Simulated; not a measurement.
Calculated with an electronic-structure code (gas phase, PBE0-D4/def2-TZVP geometries, no zero-point term in ΔE). CBS: MP2 limit from def2 TZ/QZ plus the TZ coupled-cluster correction, frozen cores. DFT in def2-TZVPP. B3LYP here is the variant with VWN-RPA as its local correlation; programs differ in this. One conformer a species, not always the lowest.

Reaction (ligand exchange at the Si–C bond): `FC1([SiH3])COC1` + `OB[SiH3]` → `[SiH3]BO[SiH3]` + `FC1COC1`

| level | ΔE (kJ/mol) | difference from CCSD(T)/CBS |
| --- | --- | --- |
| PBE-D4 | -85.1 | 15.8 |
| r2SCAN-D4 | -97.5 | 3.4 |
| PBE0-D4 | -92.9 | 8.0 |
| B3LYP-D4 | -101.7 | -0.8 |
| ωB97X-V | -99.0 | 1.9 |
| ωB97M-V | -97.8 | 3.1 |
| B2PLYP | -106.7 | -5.8 |
| PBE | -88.2 | 12.7 |
| r2SCAN | -98.3 | 2.6 |
| PBE0 | -95.7 | 5.2 |
| B3LYP | -106.8 | -5.9 |
| HF/def2-TZVPP | -129.6 | -28.7 |
| MP2/def2-TZVPP | -103.4 | -2.5 |
| SCS-MP2/def2-TZVPP | -108.2 | -7.3 |
| CCSD/def2-TZVPP | -105.8 | -4.9 |
| CCSD(T)/def2-TZVPP | -101.5 | -0.6 |
| HF/def2-QZVPP | -131.4 | -30.5 |
| MP2/def2-QZVPP | -103.6 | -2.7 |
| SCS-MP2/def2-QZVPP | -108.4 | -7.5 |
| HF/CBS(def2) | -131.7 | -30.8 |
| MP2/CBS(def2) | -102.7 | -1.8 |
| CCSD/CBS(def2) | -105.1 | -4.2 |
| CCSD(T)/CBS | -100.9 | 0 |

Largest T1 diagnostic among the species: 0.014.

In def2-TZVPP, CCSD(T) changes the Hartree–Fock value by +28.1 kJ/mol (the triples alone add +4.2 kJ/mol) and MP2 changes it by +26.2 kJ/mol. The D4 term adds +5.0 kJ/mol with B3LYP and +2.7 kJ/mol with PBE0; it sums over pairs of atoms, weighted by their polarisabilities, and B3LYP, whose exchange is more repulsive, gets the larger term.

CCSD(T)/CBS has its own doubt, a few kJ/mol and more with outer-core shells, so smaller differences from it don't rank the levels.

Wall times of runs on species here (8 to 13 atoms): PBE-D4/def2-TZVPP single point (4 runs), 1.5 to 3.6 s each on 2 to 4 threads, plus one NVIDIA H100 GPU for one of the runs; PBE0-D4/def2-TZVP vibrational analysis (2 runs), 57 s to 3.1 min each on 2 threads. They ran on various AMD EPYC and Arm Neoverse processors. The hosts and some GPUs were shared, so the times are rough. The program was a development build.
